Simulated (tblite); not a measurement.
C₄H₁₂F₂In₂, singlet, at a GFN2-xTB geometry (such geometries of metal compounds can be far from the true shape); GFN1-xTB (tblite).

tblite was given this input:
```
$ tblite run mol.xyz --method gfn1 --charge 0 --spin 0 --grad --json tblite.json --no-restart

# file mol.xyz
20

In     1.79035788     0.02237024     0.00445759
In    -1.79104064    -0.02226918    -0.00484948
F     -0.02193029     1.43187492    -0.00111570
C      2.17217917     0.03597530     2.19858615
H      1.95626917    -0.96025016     2.57440356
H      1.48250899     0.76045410     2.62248866
H      3.20046094     0.31195109     2.41309756
C      2.17228352     0.01943389    -2.18983327
H      1.94302895    -0.97601828    -2.55982747
H      3.20421780     0.28028559    -2.40597769
H      1.49241008     0.75052734    -2.61828776
F      0.02157784    -1.43220082     0.00920110
C     -2.18397956    -0.02045152     2.18739551
H     -3.20134597    -0.33560686     2.40053689
H     -2.01096435     0.98841742     2.55161055
H     -1.46755351    -0.71068089     2.62405194
C     -2.15680620    -0.03527045    -2.20189864
H     -1.45667753    -0.75230007    -2.62148869
H     -1.94713002     0.96368677    -2.57416410
H     -3.18065827    -0.32060784    -2.42550740
```

The log (banner, timings and long lists left out):

```
xTB calculator
 | screened Coulomb repulsion
 | Coulomb electrostatics
 |  * isotropic Klopman-Ohno-Mataga-Nishimoto electrostatics
 |  * onsite third-order electrostatics
 | DFT-D3(BJ) dispersion correction

halogen bonding energy    0.0000000000000E+00 Eh
repulsion energy          2.2570532543252E-01 Eh
dispersion energy        -7.5087968643373E-03 Eh
number of electrons       4.8000000000000E+01 e
integral cutoff           4.0000000000000E+01 bohr

------------------------------------------------------------
  cycle        total energy    energy error   density error
------------------------------------------------------------
      1     -28.18409320576  -2.8402290E+01   5.1210837E-01
      2     -28.27641190926  -9.2318704E-02   2.9734271E-01
      3     -28.27120539616   5.2065131E-03   6.8588718E-02
      4     -28.27333162816  -2.1262320E-03   6.8332634E-02
      5     -28.29324780428  -1.9916176E-02   2.4139316E-03
      6     -28.29325502225  -7.2179697E-06   7.3518212E-04
      7     -28.29325068627   4.3359780E-06   1.1332507E-03
      8     -28.29325558431  -4.8980388E-06   4.2748331E-04
      9     -28.29325638468  -8.0037277E-07   1.0218923E-04
     10     -28.29325642815  -4.3469473E-08   3.0554156E-05
     11     -28.29325643236  -4.2075499E-09   5.8046443E-06
------------------------------------------------------------

electronic energy        -2.8511452960925E+01 Eh
total energy             -2.8293256432357E+01 Eh

Post processing:
 | Mayer-Wiberg bond orders

[Info] Tight-binding results written to 'tblite.txt'
[Info] JSON dump of results written to 'tblite.json'
```
